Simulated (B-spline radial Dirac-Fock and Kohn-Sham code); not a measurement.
Electron momentum distribution of Hs⁶⁺: Compton profiles

System: Hs⁶⁺ in the configuration 1s2 2s2 2p6 3s2 3p6 3d10 4s2 4p6 4d10 4f14 5s2 5p6 5d10 5f14 6s2 6p6 6d2 (predicted ground configuration).

Model: the impulse approximation on Dirac-Fock densities. Program: a radial atomic solver. pz is in atomic units of momentum; subshell profiles are per electron, for a selection of subshells; open shells are spread over both j values by their weights.

| pz | J total | J 3p3/2 | J 5d3/2 | J 6s1/2 | J 6d5/2 |
| --- | --- | --- | --- | --- | --- |
| 0 | 8.617 | 0.0310 | 0.102 | 0.369 | 0.279 |
| 0.19 | 8.595 | 0.0310 | 0.102 | 0.360 | 0.279 |
| 0.26 | 8.574 | 0.0310 | 0.102 | 0.351 | 0.279 |
| 0.37 | 8.528 | 0.0310 | 0.102 | 0.334 | 0.279 |
| 0.51 | 8.439 | 0.0310 | 0.102 | 0.305 | 0.278 |
| 0.7 | 8.258 | 0.0310 | 0.102 | 0.258 | 0.274 |
| 0.97 | 7.870 | 0.0310 | 0.102 | 0.187 | 0.254 |
| 1.3 | 7.238 | 0.0310 | 0.102 | 0.114 | 0.203 |
| 1.9 | 6.090 | 0.0309 | 0.0995 | 0.0464 | 0.0894 |
| 2.6 | 5.198 | 0.0309 | 0.0919 | 0.0362 | 0.0216 |
| 3.6 | 4.214 | 0.0307 | 0.0699 | 0.0283 | 0.00834 |
| 4.9 | 3.005 | 0.0303 | 0.0359 | 0.00938 | 0.00665 |
| 6.8 | 1.992 | 0.0288 | 0.00953 | 0.00486 | 0.00179 |
| 9.4 | 1.401 | 0.0249 | 0.00531 | 0.00262 | 0.000695 |
| 13 | 0.8863 | 0.0174 | 0.00347 | 0.000672 | 0.000458 |
| 18 | 0.4979 | 0.00788 | 0.000741 | 0.000484 | 9.24e-05 |
| 25 | 0.2551 | 0.00219 | 0.000419 | 8.92e-05 | 5.76e-05 |
| 35 | 0.1174 | 0.00139 | 0.000258 | 5.92e-05 | 3.16e-05 |
| 48 | 0.05249 | 0.00109 | 7.30e-05 | 2.20e-05 | 7.83e-06 |

J(0) = 8.617. The 6p3/2 subshell gives the largest part, 14 %.

Mean momentum ⟨p⟩ by subshell (a.u.): 1s1/2 159, 2s1/2 56.1, 2p1/2 71.7, 2p3/2 50.1, 3s1/2 26.6, 3p1/2 31.5, 3p3/2 25.1, 3d3/2 30.1, 3d5/2 28.6, 4s1/2 14.3, 4p1/2 16.2, 4p3/2 13.6, 4d3/2 15.4, 4d5/2 14.7, 4f5/2 16.5, 4f7/2 16.2, 5s1/2 7.61, 5p1/2 8.25, 5p3/2 7.01, 5d3/2 7.33, 5d5/2 7.01, 5f5/2 6.54, 5f7/2 6.37, 6s1/2 3.49, 6p1/2 3.64, 6p3/2 2.95, 6d3/2 2.69, 6d5/2 2.57.

Values without a named source are computed, but for edge energies of neutral atoms, which are taken from tables.
